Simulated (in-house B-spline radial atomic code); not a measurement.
Radial electron density of the radon ion Rn⁺, [Xe] 4f14 5d10 6s2 6p5. Level of theory: scalar-relativistic (X2C) Hartree-Fock, spin-polarised, averaged over the determinants with the given up and down occupations, Fermi nucleus of rms radius 5.6915 fm; calculated with a B-spline radial code for spherical atoms.

One-electron X2C: radii and densities carry no picture-change correction, so inner-shell <1/r> comes out high (for 1s by about 2 % at Z = 33, 5 % at 54, 10 % at 75, 30 % at 118) and <r> low.

Columns: r (bohr), 4πr²n(r) (electrons per bohr), bar.

```
0.000233    4.277 #
0.000291     5.73 ##
0.000363    7.617 ##
0.000454     10.1 ###
0.000567     13.3 ####
0.000709    17.45 #####
0.000886    22.72 ######
 0.00111    29.45 ########
 0.00138     37.5 ##########
 0.00173    47.64 #############
 0.00216    59.41 ################
  0.0027    72.87 ###################
 0.00338    87.52 #######################
 0.00422      102 ###########################
 0.00527      115 ###############################
 0.00659    124.6 #################################
 0.00824    128.5 ##################################
  0.0103    125.9 ##################################
  0.0129    117.9 ################################
  0.0161    109.4 #############################
  0.0201    107.1 #############################
  0.0251    117.1 ###############################
  0.0314    138.7 #####################################
  0.0392    159.9 ###########################################
   0.049    164.6 ############################################
  0.0613    148.1 ########################################
  0.0765    130.3 ###################################
  0.0957    135.4 ####################################
    0.12    154.7 #########################################
   0.149    148.2 ########################################
   0.187    110.4 ##############################
   0.233    90.76 ########################
   0.292    104.4 ############################
   0.364    104.1 ############################
   0.456    70.71 ###################
   0.569    41.09 ###########
   0.711    31.87 #########
   0.889    26.73 #######
    1.11    17.48 #####
    1.39    9.839 ###
    1.74    6.299 ##
    2.17    4.303 #
    2.71    2.398 #
    3.39   0.9433 
    4.23   0.2468 
    5.29  0.03817 
    6.61 0.003154 
    8.26 0.000118
```

On this grid the curve has 4 maxima, near 0.00824, 0.049, 0.12, 0.292 bohr.

The 6s down radial function P(r) = rR(r), positive near the nucleus:

```
r (bohr)          P
0.000233    0.02481
0.000363    0.03307
0.000567    0.04362
0.000886    0.05678
 0.00138    0.07244
 0.00216    0.08995
 0.00338     0.1062
 0.00527     0.1146
 0.00824     0.1033
  0.0129    0.05647
  0.0201   -0.03234
  0.0314    -0.1312
   0.049    -0.1356
  0.0765    0.04525
    0.12     0.2151
   0.187   -0.03225
   0.292    -0.2999
   0.456     0.1824
   0.711     0.4007
    1.11    -0.4182
    1.74    -0.8611
    2.71    -0.4565
    4.23   -0.08632
    6.61  -0.004264
```

Time and hardware: a run of the calculation behind this took 0.74 s of wall time on one thread (processor not recorded).
